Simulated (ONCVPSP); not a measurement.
# Pseudopotentials across the periodic table

Generated with ld1.x 7.5 (TM, RRKJ, ultrasoft, PAW), atompaw 4.2 or ONCVPSP 4.0.1. The cutoff is in Ry: for ld1.x and atompaw files where the sum of valence levels is converged to 10 mRy in a Bessel basis, for ONCV files where the hardest occupied wave has 1 mHa per electron of residual kinetic energy. The error is the largest all-electron minus pseudo excitation energy over each file’s own four to seven test configurations (ionisations up to +4, promotions, holes and added fractions of an electron), all of which were solved. The labels leave out finer settings (local radius, basis sizes, second energies), which also bear on the numbers. Spin-polarised tests are not counted. The rows are a selection from randomly drawn settings: files with unsolved tests, undetermined cutoffs or missed reference levels are left out.

A true bound ghost makes a file unfit for plane-wave use even where its test errors are small: the radial tests pick states by their node count and pass the ghost by.

```csv
element,potential,cutoff (Ry),largest error (meV),bound ghosts
F,"ONCV, LDA (Perdew-Zunger), non-relativistic, rc 0.60/1.40 (sp), local s, core correction yes, reference 2s2 2p2, qcut 9.5/11.7, projectors 0/1",208,+588,none
Mn,"ONCV, Wu-Cohen, fully relativistic, rc 1.30/1.24/2.00 (spd), local smoothed, core correction yes, reference 3s2 3p6 3d5 4s2, qcut 10.6/10.5/9.5, projectors 3/2/2",71,+618,none
I,"ONCV, PBE, fully relativistic, rc 1.40/1.25/1.25 (spd), local smoothed, core correction no, reference 4s2 4p6 4d10 5s2 5p5, qcut 10.6/9.6/11.8, projectors 2/2/2",105,-88,p3/2
Os,"ONCV, PBEsol, scalar-relativistic, rc 1.65/1.95/2.40/1.05 (spdf), local smoothed, core correction no, reference 4f14 5s2 5p6 5d6 6s1.5, qcut 5.9/8.2/5.8/17.7, projectors 2/2/2/2",261,+25,s
Ra,"ONCV, PBEsol, fully relativistic, rc 3.10/3.45/3.50 (spd), local smoothed, core correction yes, reference 6s2 6p6 7s1, qcut 3.3/4.4/3, projectors 2/2/2",9,-2.3,none
```

(1) Fill in the row for Li: ONCV, PBE, scalar-relativistic, rc 1.35/1.40/1.25 (spd), local smoothed, core correction no, reference 1s2 2s1, qcut 9.6/5.2/7.8, projectors 2/2/2.

(2) Fill in the row for Cr: ONCV, PBE, scalar-relativistic, rc 1.15/1.05/1.35/1.20 (spdf), local smoothed, core correction yes, reference 3s2 3p6 3d5, qcut 11.7/8.9/14.2/9.1, projectors 1/2/2/2.

(3) Fill in the row for Bi: ONCV, PBE, scalar-relativistic, rc 1.00/1.25/1.60 (spd), local smoothed, core correction yes, reference 5s2 5p6 5d10 6s2 6p3, qcut 8.7/9.4/7.7, projectors 2/2/1.

Answers

(1) cutoff 62 Ry, largest error +1355 meV, bound ghosts: none.

(2) cutoff 121 Ry, largest error +29 meV, bound ghosts: none.

(3) cutoff 110 Ry, largest error -46 meV, bound ghosts: none.

Cost: 8 timed runs behind this needed 1.1 to 9.4 s of wall time each (median 4.5 s), on one thread (processor not recorded).
